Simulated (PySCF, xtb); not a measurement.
CF3O2S, SMILES O=[S](C(F)(F)F)=O, multiplicity 2.

Harmonic wavenumbers (cm⁻¹) from GFN2-xTB run with xtb 6.7.1 at its own minimum, in rising order: 32, 112, 134, 202, 254, 356, 459, 461, 473, 601, 997, 1100, 1143, 1165, 1210.

### Question
What does B3LYP-D3(BJ)/def2-SVP (PySCF) give at its own minimum? (The exact figures need the calculation; the answer reports its results.)

### Answer
40, 167, 198, 260, 324, 426, 469, 549, 555, 744, 1037, 1096, 1212, 1284, 1294. Paired by order, the mean absolute difference is 64 cm⁻¹ and the zero-point energies are 12.4 and 13.8 kcal/mol.
